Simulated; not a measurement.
The gallium ion Ga3+, configuration [Ne] 3s1 3p6 3d10 4s1 (not the ground configuration).

Calculated with a radial shooting solver on a logarithmic mesh with Libxc functionals: Dirac Kohn-Sham, AM05, spin-unpolarised, spherical densities, point nucleus.

Energy parts (hartree):
part                       energy
total                 -1933.78004
kinetic                1971.41840
electron-nucleus      -4625.29173
Hartree                 791.44619
exchange-correlation    -71.35291

Orbitals (lengths in bohr, moments of r in powers of bohr):
orbital,occ.,eigenvalue (hartree),<r>,<r^4>,small-component weight
1s1/2,2,-377.0221,0.04865,0.00002609,1.25e-02
2s1/2,2,-48.00020,0.2178,0.005453,2.41e-03
2p1/2,2,-42.72673,0.1884,0.003849,2.40e-03
2p3/2,4,-41.71140,0.1919,0.004093,2.35e-03
3s1/2,1,-7.05009,0.6476,0.3763,5.53e-04
3p1/2,2,-5.33517,0.6639,0.4638,5.06e-04
3p3/2,4,-5.19865,0.6741,0.4927,4.94e-04
3d3/2,4,-2.29578,0.7458,1.129,3.75e-04
3d5/2,6,-2.27712,0.7502,1.156,3.72e-04
4s1/2,1,-1.45152,1.884,24.44,8.84e-05
4p1/2,0,-1.09338,2.163,43.76,6.86e-05
4p3/2,0,-1.08021,2.187,45.64,6.75e-05

The highest occupied level is 4s1/2 at -39.498 eV. Summed over all electrons, <r^2> = 15.13 bohr^2, which gives a Langevin (diamagnetic) susceptibility term of -12 x 10^-6 cm^3/mol.

Time and hardware: the calculation behind this needed 0.14 s on one thread (processor not recorded).
